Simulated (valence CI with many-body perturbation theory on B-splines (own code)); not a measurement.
Rn²⁺: magnetic and hyperfine properties of the levels

Computed by configuration interaction combined with many-body perturbation theory (CI+MBPT): six valence electrons over a frozen Dirac-Fock core [Xe] 4f14 5d10, a basis of 9 s, 9 p, 8 d, 6 f, 3 g, 1 h functions for each j, with the one-electron correlation potential Σ1, the two-electron term Σ2, the three-electron term Σ3, Breit, model QED; selected CI, second order for the rest, scaled by the run's own slope (own B-spline code, finite nucleus).

No measured levels were compared; by estimate levels hold to about 250 cm⁻¹ or 0.2 % of their energy and the worst to 1 %, as in measured heavy ions of charge 2 to 7. Among the levels kept, up to 1000 cm⁻¹ of a level comes from second order outside the variational space, and about a tenth of that is noise between levels of different J, which matters for small intervals.

A/g_I is the dipole constant over the nuclear g factor μ/I (μ in nuclear magnetons, uniformly magnetised nucleus), B/Q the quadrupole constant per barn. Both hold the static response of the core; the bare values leave it out. Large factors of s and p1/2 electrons are usually good to 5 to 10 %; those of open d and f shells near neutrality can be off by tens of per cent, and small factors of p3/2, d and f electrons come from cancelling terms and can be off by a factor of two or in sign, in half-filled shells by more. B is blank for J = 1/2, where it vanishes, and for nearly pure S terms. Energies count from the lowest level. Levels with J = 0 are left out.

Levels are named by their leading jj configuration (3d3/2^4 stands for four electrons in 3d with j = 3/2), which in mixed levels can hold well under half, so a name can repeat and another be missing. Letters in brackets count levels of one name in rising energy.

| Level | E (eV) | g | A/g_I (MHz) | A/g_I bare | B/Q (MHz/b) | B/Q bare |
| --- | --- | --- | --- | --- | --- | --- |
| (6s^2 6p1/2^2 6p3/2^2) J=2 | 0.000 | 1.381 | 1190 | 852 | 1740 | 1520 |
| (6s^2 6p1/2 6p3/2^3) J=1 | 3.927 | 1.502 | -4820 | -4760 | -2050 | -1750 |
| (6s^2 6p1/2 6p3/2^3) J=2 | 4.672 | 1.120 | 7400 | 6780 | -5940 | -5100 |
| (6s^2 6p1/2^2 6p3/2 7s) J=2 | 12.799 | 1.629 | 6210 | 5500 | 2810 | 2370 |
| (6s^2 6p1/2^2 6p3/2 6d3/2) J=2 | 12.973 | 1.086 | 999 | 728 | 9.63 | -9.97 |
| (6s^2 6p1/2^2 6p3/2 7s) J=1 | 12.984 | 1.195 | -3240 | -3410 | 1140 | 970 |
| (6s^2 6p1/2^2 6p3/2 6d3/2) J=3 | 13.170 | 1.266 | 365 | 133 | 1350 | 1060 |
| (6s^2 6p1/2^2 6p3/2 6d3/2) J=1 | 13.268 | 1.364 | -959 | -1130 | -239 | -135 |
| (6s^2 6p1/2^2 6p3/2 6d5/2) J=4 | 13.418 | 1.327 | 97.2 | -70.0 | 1860 | 1360 |
| (6s^2 6p1/2^2 6p3/2 6d5/2) J=2 | 13.504 | 1.329 | 2820 | 2500 | -2440 | -2090 |
| (6s^2 6p1/2^2 6p3/2 6d5/2) J=3 | 14.702 | 1.114 | 445 | 335 | 1860 | 1480 |
| (6s^2 6p1/2^2 6p3/2 6d5/2) J=1 | 14.970 | 0.992 | -887 | -697 | 221 | 149 |
| (6s 6p1/2^2 6p3/2^3) J=2 | 15.745 | 1.465 | 13300 | 12100 | -2400 | -2010 |
| (6s^2 6p1/2^2 6p3/2 7p1/2) J=1 | 15.915 | 1.545 | -10.5 | -448 | 1410 | 1190 |
| (6s^2 6p1/2^2 6p3/2 7p1/2) J=2 | 15.968 | 1.329 | 1900 | 1470 | 2710 | 2280 |
| (6s^2 6p1/2 6p3/2^2 6d3/2) J=1 [a] | 16.270 | 1.094 | -7820 | -7450 | -596 | -483 |
| (6s^2 6p1/2 6p3/2^2 7s) J=2 [a] | 16.424 | 1.517 | 2810 | 2510 | 2560 | 2220 |
| (6s^2 6p1/2 6p3/2^2 7s) J=1 | 16.698 | 1.238 | -8780 | -8410 | 523 | 463 |
| (6s^2 6p1/2 6p3/2^2 6d3/2) J=2 | 16.773 | 1.001 | 5130 | 4690 | -3350 | -2860 |
| (6s^2 6p1/2^2 6p3/2 7p3/2) J=3 | 16.793 | 1.413 | 680 | 412 | 3550 | 3000 |
| (6s^2 6p1/2^2 6p3/2 7p3/2) J=1 | 16.839 | 1.570 | 815 | 475 | -1240 | -1040 |
| (6s^2 6p1/2 6p3/2^2 6d5/2) J=3 | 16.843 | 1.274 | -896 | -918 | -270 | -286 |
| (6s^2 6p1/2 6p3/2^2 6d5/2) J=4 [a] | 17.023 | 1.240 | -877 | -862 | 2550 | 2040 |
| (6s^2 6p1/2^2 6p3/2 7p3/2) J=2 | 17.083 | 1.343 | 776 | 528 | 572 | 498 |
| (6s^2 6p1/2 6p3/2^2 6d3/2) J=3 | 17.087 | 1.138 | 3110 | 2770 | -324 | -329 |
| (6s^2 6p1/2 6p3/2^2 6d3/2) J=1 [b] | 17.167 | 0.866 | 7580 | 7020 | -857 | -717 |
| (6s^2 6p1/2 6p3/2^2 7s) J=3 | 17.298 | 1.320 | 7700 | 7040 | 70.9 | 62.2 |
| (6s^2 6p1/2 6p3/2^2 7s) J=2 [b] | 17.342 | 1.044 | 4670 | 4170 | -838 | -727 |
| (6s^2 6p1/2 6p3/2^2 6d5/2) J=1 | 17.498 | 1.137 | 17000 | 15800 | 467 | 396 |
| (6s^2 6p1/2 6p3/2^2 6d5/2) J=4 [b] | 17.619 | 1.208 | 3160 | 2820 | 252 | 203 |

Timing: the calculation behind this took 29 min (wall time) on one thread of Intel Xeon at 2.3 GHz. The host was shared, so the time is rough.
